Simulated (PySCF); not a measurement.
# NMR parameters of Ge(OtBu)2H2

Ge(OtBu)2H2, C8H20GeO2, point group C1.

Geometry:
| atom | x (Å) | y (Å) | z (Å) |
| --- | --- | --- | --- |
| Ge1 | -0.395 | 1.419 | -0.300 |
| O2 | -0.183 | 0.484 | 1.199 |
| C3 | -1.218 | -0.025 | 2.029 |
| C4 | -1.871 | -1.234 | 1.360 |
| C5 | -0.527 | -0.445 | 3.321 |
| C6 | -2.257 | 1.059 | 2.313 |
| H7 | -2.643 | -1.677 | 2.007 |
| H8 | -2.351 | -0.950 | 0.411 |
| H9 | -1.114 | -2.002 | 1.146 |
| H10 | 0.244 | -1.198 | 3.104 |
| H11 | -1.245 | -0.870 | 4.039 |
| H12 | -0.035 | 0.423 | 3.782 |
| H13 | -2.772 | 1.369 | 1.388 |
| H14 | -1.774 | 1.944 | 2.755 |
| H15 | -3.028 | 0.701 | 3.012 |
| O16 | 1.111 | 1.225 | -1.197 |
| C17 | 1.514 | 0.091 | -1.963 |
| C18 | 0.892 | 0.194 | -3.353 |
| C19 | 3.033 | 0.186 | -2.047 |
| C20 | 1.104 | -1.214 | -1.286 |
| H21 | 1.224 | -0.630 | -4.003 |
| H22 | -0.207 | 0.155 | -3.292 |
| H23 | 1.176 | 1.147 | -3.824 |
| H24 | 3.324 | 1.149 | -2.493 |
| H25 | 3.450 | -0.628 | -2.659 |
| H26 | 3.469 | 0.131 | -1.039 |
| H27 | 0.007 | -1.322 | -1.260 |
| H28 | 1.471 | -1.240 | -0.250 |
| H29 | 1.508 | -2.079 | -1.832 |
| H30 | -0.450 | 2.919 | 0.013 |
| H31 | -1.619 | 0.905 | -1.089 |

GIAO calculations in PySCF 2.14.0 with density-fitted response routines on the PBE0-D3(BJ)/def2-SVP structure: isolated species, non-relativistic, equivalent atoms averaged; basis pcSseg-1 (pcSseg-2 on Ge).

**Question.** Give the isotropic shieldings (ppm) with B3LYP, PBE, PBE0.

**Answer.** 
```csv
atoms,environment,B3LYP,PBE,PBE0
Ge1,"germanium bonded to 2 O, 2 H",1348,1315,1379
O2/O16,"oxygen bonded to C, Ge",219.9,206.9,227.8
C3/C17,"carbon bonded to 3 C, O",104.5,103.5,111.7
C4/C5/C6/C18/C19/C20,"carbon bonded to C, 3 H",145.8,146.6,151.5
H30/H31,hydrogen on a germanium bonded to 2 O,25.71,25.13,25.60
H7/H8/H9/H10/H11/H12/H13/H14/H15/H21/H22/H23/H24/H25/H26/H27/H28/H29,hydrogen on a carbon bonded to C,30.09,29.86,29.98
HOMO–LUMO gap (eV),–,7.86,5.93,8.34
```

**Question.** And the chemical shifts, against references computed in the same way?

**Answer.** 
```tsv
atoms	nucleus, reference	B3LYP	PBE	PBE0
O2/O16	17O, H2O	114.1	127.7	106.7
C3/C17	13C, TMS	74.7	76.5	72.7
C4/C5/C6/C18/C19/C20	13C, TMS	33.4	33.5	32.9
H30/H31	1H, TMS	5.67	6.06	5.66
H7/H8/H9/H10/H11/H12/H13/H14/H15/H21/H22/H23/H24/H25/H26/H27/H28/H29	1H, TMS	1.29	1.33	1.28
```

**Question.** Which part of the shielding of Ge1 depends on the functional?

**Answer.** Diamagnetic: B3LYP 2763, PBE 2763, PBE0 2763 ppm; paramagnetic: B3LYP -1415, PBE -1449, PBE0 -1384 ppm. The diamagnetic part, set mainly by inner electrons, hardly moves; the paramagnetic part goes with low-lying magnetically allowed excitations and carries the spread.

Relativistic effects, spin–orbit coupling among them, are left out; they matter for Ge and for the light atoms bonded to it. Experimental scales use liquid or dissolved standards, which lie at an offset from isolated H2O (liquid H2O: subtract about 36 ppm).

Wall times with 31 atoms in the input: B3LYP/pcSseg-1 Ge:pcSseg-2 NMR shielding, 2.2 min; PBE0/pcSseg-1 Ge:pcSseg-2 NMR shielding, 2.6 min; PBE/pcSseg-1 Ge:pcSseg-2 NMR shielding, 2.7 min. They ran on 2 threads of Intel Xeon Platinum 8488C. The times give a sense of scale, and aren't a controlled comparison. The hosts were shared, so the times are rough.
